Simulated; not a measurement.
Os+, 75 electrons, occupied as [Xe] 4f14 5d6 6s1.

Method: Dirac Kohn-Sham, LDA (Slater exchange, Perdew-Wang correlation), spin-unpolarised, spherical densities, point nucleus; open shells fill j = l - 1/2 first; computed with a radial shooting solver on a logarithmic mesh with Libxc functionals.

Energy parts (eV):
| part | energy |
|---|---|
| total | -469984.06 |
| kinetic | 533528.52 |
| electron-nucleus | -1177460.86 |
| Hartree | 182946.78 |
| exchange-correlation | -8998.50 |

Orbitals (lengths in bohr, moments of r in powers of bohr; <r^-3> diverges for s and p1/2):
orbital  occ.  eigenvalue (eV)  <r^-3>  small-component weight
1s1/2       2        -73716.89       -                8.26e-02
2s1/2       2        -12836.74       -                1.88e-02
2p1/2       2        -12292.99       -                1.89e-02
2p3/2       4        -10763.22   17900                1.69e-02
3s1/2       2        -2992.507       -                6.22e-03
3p1/2       2        -2749.028       -                6.17e-03
3p3/2       4        -2415.512    4092                5.60e-03
3d3/2       4        -2006.749   711.1                5.50e-03
3d5/2       6        -1934.455   598.9                5.34e-03
4s1/2       2        -636.8776       -                2.08e-03
4p1/2       2        -534.7819       -                1.99e-03
4p3/2       4        -456.1945   964.7                1.77e-03
4d3/2       4        -288.4765   148.3                1.57e-03
4d5/2       6        -273.9212   122.1                1.51e-03
4f5/2       6         -61.4050   23.63                1.12e-03
4f7/2       8         -58.5962   22.49                1.10e-03
5s1/2       2         -99.3722       -                4.90e-04
5p1/2       2         -67.8012       -                4.11e-04
5p3/2       4         -55.4629   148.5                3.48e-04
5d3/2       4         -14.8659   11.52                1.72e-04
5d5/2       2         -13.7774   9.097                1.60e-04
6s1/2       1         -13.3890       -                6.58e-05
6p1/2       0          -7.9804       -                4.13e-05
6p3/2       0          -7.0004   11.86                3.50e-05
7s1/2       0          -3.2891       -                1.33e-05

The highest occupied level is 6s1/2 at -13.389 eV. For comparison, the ionisation energy in NIST's Atomic Spectra Database is 17 eV (semi-empirical). In exact Kohn-Sham theory the highest level is minus the ionisation energy, but local and semilocal functionals leave it too shallow, through self-interaction and a potential that decays too fast; potentials with the right tail come closer.

Beside tabulated values, note that spin-unpolarised runs miss the spin-polarisation part of the exchange energy of open shells.

The run behind this took 0.3 s of wall time on one thread (processor not recorded).
